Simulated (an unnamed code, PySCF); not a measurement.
AlFI$_{2}$ (SMILES [F][Al]([I])[I]), singlet, at a GFN2-xTB geometry (such geometries of metal compounds can be far from the true shape) (all electrons, no relativity). Base run: CASSCF(2,2)/STO-3G (PySCF).

PySCF was given this input:
```python
from pyscf import gto, scf, mcscf
import numpy

mol = gto.Mole()
mol.atom = '''
    Al   -0.694164   -0.497321   -0.093051
    F    -2.021609   -1.448345   -0.270991
    I    -0.689147    1.738067   -1.215005
    I     1.202705   -1.370137    1.283846
'''
mol.basis = 'sto-3g'
mol.charge = 0
mol.spin = 0
mol.verbose = 4
mol.build()

mf = scf.RHF(mol)
mf.kernel()
mc = mcscf.CASSCF(mf, 2, 2)
mc.fix_spin_(ss=0.0)
mc.kernel()
occ = numpy.linalg.eigvalsh(mc.fcisolver.make_rdm1(mc.ci, mc.ncas, mc.nelecas))[::-1]
ss = mc.fcisolver.spin_square(mc.ci, mc.ncas, mc.nelecas)[0]
print('natural occupations', occ.round(4), ' <S^2>', round(ss, 4))
```

Programs used: unnamed code, PySCF; a row that names a program was run with it.

The base run was repeated with changes; each row names its change, and settings that it needs were set with it.

| change | ΔE vs base (mEh) | natural occupations | <S^2> of the state |
|---|---|---|---|
| base | 0.000 | 1.98 0.02 | 0.00 |
| active space = 4 electrons, 4 orbitals | -15.526 | 1.98 1.98 0.03 0.01 | 0.00 |
| active space = 8 electrons, 7 orbitals | -15.800 | 2.00 1.99 1.98 1.98 0.03 0.01 0.01 | 0.00 |
| orbitals = fixed (CASCI); correction = SC-NEVPT2 | (withheld) | (withheld) | 0.00 |
| fix_spin_ = off | 0.000 | 1.98 0.02 | 0.00 |
| active space = 4 electrons, 3 orbitals | -0.535 | 2.00 1.98 0.02 | 0.00 |
| conv_tol = 1e-5 | (withheld) | (withheld) | 0.00 |
| solver = newton | 0.000 | 1.98 0.02 | 0.00 |
| active space = 8 electrons, 8 orbitals | -41.229 | 1.99 1.98 1.98 1.97 0.04 0.02 0.02 0.01 | 0.00 |
| correction = SC-NEVPT2 | (withheld) | 1.98 0.02 | 0.00 |
| code = unnamed | -7.670 | - | - |

Problem. Some entries are withheld; supply them.

Solution. 
- orbitals = fixed (CASCI); correction = SC-NEVPT2, ΔE vs base (mEh): -49.109
- orbitals = fixed (CASCI); correction = SC-NEVPT2, natural occupations: 2.00 0.00
- conv_tol = 1e-5, ΔE vs base (mEh): 4.796
- conv_tol = 1e-5, natural occupations: 1.99 0.01
- correction = SC-NEVPT2, ΔE vs base (mEh): -50.791

Active orbitals are taken around the Fermi level unless the row says otherwise; CASSCF can end in different local minima, and two programs can end on different orbitals. State-averaged rows give the lowest state.
